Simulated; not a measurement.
Results of a calculation; reference values are marked as such.
Np III, 91 electrons, occupied as [Rn] 5f5. Code: a radial shooting solver on a logarithmic mesh with Libxc functionals. Model: scalar-relativistic Kohn-Sham, PBEsol, spin-polarised, spherical densities, point nucleus; open shells are filled with parallel spins first (spin-orbit coupling, left out, can overturn this in heavy ions).

X-ray form factor f0, the Fourier transform of the density (f0(0) = 91):

sin(theta)/lambda (1/angstrom)  f0 (electrons)
0.05                                    89.966
0.1                                     87.110
0.15                                    83.038
0.2                                     78.428
0.25                                    73.808
0.3                                     69.482
0.4                                     62.034
0.5                                     55.937
0.6                                     50.753
0.8                                     42.315
1                                       35.887
1.25                                    29.687
1.5                                     24.735
2                                       17.900

The calculation behind this took 0.48 s on one thread (processor not recorded).
